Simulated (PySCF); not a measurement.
Work out the structure from these simulated measurements.

Elements present: C, H and O. Monoisotopic mass: 148.0888 u.

| Quantity | Value |
| --- | --- |
| UV, strongest line | among the 10 lowest singlet transitions: S6 at 6.34 eV (196 nm, f = 0.394) [TDDFT PBE0/def2-SVPD] |
| Couplings | largest of the computed one-bond spin–spin couplings (means over like bonds): 13C–1H +173.5, 13C–1H +164.3 (×2), 13C–1H +135.0 (×6), 13C–1H +133.5 (×3) Hz [B3LYP/pcJ-1, spin–dipole term left out] |
| NMR, other nuclei | isotropic shieldings of nuclei other than C and H, by class: -359 (1 O) ppm [GIAO CAM-B3LYP/pcSseg-1] |
| 13C NMR | chemical shifts (computed TMS as zero) by class: 199.2 (1 C), 154.3 (1 C), 153.8 (2 C), 138.3 (2 C), 135.0 (1 C), 23.8 (2 C), 22.8 (1 C) ppm [GIAO CAM-B3LYP/pcSseg-1] |
| 1H NMR | chemical shifts (computed TMS as zero) by class: 10.56 (1 H), 6.97 (2 H), 2.65 (6 H), 2.33 (3 H) ppm [GIAO CAM-B3LYP/pcSseg-1] |
| Rotational structure | rotational constants A, B, C: 1.670, 0.921, 0.600 GHz [PBE0-D3(BJ)/def2-SVP] |

Gas-phase values; electronic properties from PySCF, density fitting. Levels stand in brackets. NMR shifts are as computed; neighbouring signals can stand in another order in a measured spectrum. Isolated species at its PBE0-D3(BJ)/def2-SVP geometry (one conformer only). NMR values are class means; diastereotopic atoms form classes of their own.

Task: Which formula fits the mass and the elements?

Result: C10H12O (calculated 148.0888). No other formula that holds each of these elements comes within 0.0003 u with a fitting electron parity and a possible valence count.

Task: Propose a structure and show how it fits.

Result: Numbering: `[CH3:1][c:2]1[cH:3][c:4]([CH3:5])[c:6]([CH:7]=[O:8])[c:9]([CH3:10])[cH:11]1`. Its formula, C10H12O, gives 5 degrees of unsaturation: 1 ring and 4 π bonds in the structure found (Kekulé form). 10 carbons fall into 7 classes; from least to most shielded: aldehyde carbon [C7] (199.2 ppm), substituted aromatic carbon [C2] (154.3 ppm), substituted aromatic carbon [C4/C9] (153.8 ppm, 2 C), aromatic CH carbon [C3/C11] (138.3 ppm, 2 C), substituted aromatic carbon [C6] (135.0 ppm), benzylic-type carbon [C5/C10] (23.8 ppm, 2 C, up to 4.5 ppm apart in this geometry), benzylic-type carbon [C1] (22.8 ppm). Hydrogen classes from least to most shielded: 1 H on an aldehyde carbon, C7 (10.56 ppm), 2 H on 2 aromatic CH carbons, C3/C11 (6.97 ppm), 6 H on 2 benzylic-type carbons, C5/C10 (2.65 ppm, a mean of values up to 1.0 ppm apart in this geometry), 3 H on a benzylic-type carbon, C1 (2.33 ppm). The other shieldings belong to: -359 ppm, aldehyde oxygen [O8]. The couplings run between: +173.5 Hz, aldehyde carbon [C7] and its hydrogen; +164.3 Hz, aromatic CH carbon [C3] and its hydrogen (with 1 like pair); +135.0 Hz, benzylic-type carbon [C5] and its hydrogen (with 5 like pairs); +133.5 Hz, benzylic-type carbon [C1] and its hydrogen (with 2 like pairs). By its constants the optimised geometry is an asymmetric top. Structure: mesitaldehyde (`Cc1cc(C)c(C=O)c(C)c1`). Computed isomers that give other values at the same levels: `COc1c(C)ccc2c1CC2` (rotational constant A: 1.493 GHz; this holds for the one conformer computed); `C=C(c1ccccc1)[C@H](C)O` (rotational constant A: 2.374 GHz; this holds for the one conformer computed); `CC(C)C(=O)c1ccccc1` (rotational constant A: 2.448 GHz; this holds for the one conformer computed). The assignments are read from this structure; whether some other isomer fits the data as well wasn't checked.

Shape of the structure used: `[CH3:1][c:2]1[cH:3][c:4]([CH3:5])[c:6]([CH:7]=[O:8])[c:9]([CH3:10])[cH:11]1`: C4–C6–C7–O8 180°.

Wall time of the runs with 23 atoms in the input: CAM-B3LYP/pcSseg-1 NMR shielding, 46 s on 2 threads; TDDFT PBE0/def2-SVPD, 70 s on 2 threads; B3LYP/pcJ-1 indirect spin-spin coupling, 1.8 min on 2 threads; PBE0-D3(BJ)/def2-SVP geometry optimisation (4 runs), 2.3 to 3.9 min each on 1 to 2 threads. They ran on Intel Xeon Platinum 8488C (where recorded). Each time covers all that its run computed. Some hosts were shared with other jobs, which can slow a run.
